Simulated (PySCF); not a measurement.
Species: C4H5FN2.
SMILES: `FCc1c[nH]cn1`

A PySCF run (density fitting, gas phase, GFN2-xTB geometry) gave HOMO -8.95 eV, LUMO 2.86 eV, dipole 3.56 D.

Question: Which of these levels was it?
A. wB97X/IGLO-II
B. KT3/IGLO-II
C. PBE0/pcJ-1

Answer: A. It is wB97X/IGLO-II. All candidates on this geometry:

```json
{"level and settings": "KT3/IGLO-II", "kind": "GGA", "basis functions": "184", "SCF cycles": "16", "E (Eh)": "-370.2255", "HOMO (eV)": "-5.60", "LUMO (eV)": "-0.29", "dipole (D)": "3.30"}
{"level and settings": "PBE0/pcJ-1, fitting basis def2-qzvpp-jkfit", "kind": "global hybrid", "basis functions": "239", "SCF cycles": "11", "E (Eh)": "-364.3763", "HOMO (eV)": "-6.69", "LUMO (eV)": "0.68", "dipole (D)": "3.47"}
{"level and settings": "wB97X/IGLO-II", "kind": "range-separated hybrid", "basis functions": "184", "SCF cycles": "14", "E (Eh)": "-364.7732", "HOMO (eV)": "-8.95", "LUMO (eV)": "2.86", "dipole (D)": "3.56"}
```

The nearest other candidate, by the summed differences of HOMO and LUMO, is PBE0/pcJ-1: its HOMO differs by +2.26 eV and its LUMO by -2.18 eV. Cycle counts include a coarse-grid stage where the run had one. KT3 was designed for NMR shieldings or shifts; total energies of different functionals aren't comparable.

Shape of the structure used: `[F:1][CH2:2][c:3]1[cH:4][nH:5][cH:6][n:7]1`: F1–C2–C3–C4 1°.

Wall time of the runs with 12 atoms in the input: KT3/IGLO-II indirect spin-spin coupling, 28 s; PBE0/pcJ-1 indirect spin-spin coupling, 43 s; TDDFT wB97X/IGLO-II, 47 s. They ran on one thread of Intel Xeon Platinum 8488C. The times give a sense of scale, and aren't a controlled comparison. The hosts were shared, so the times are rough.
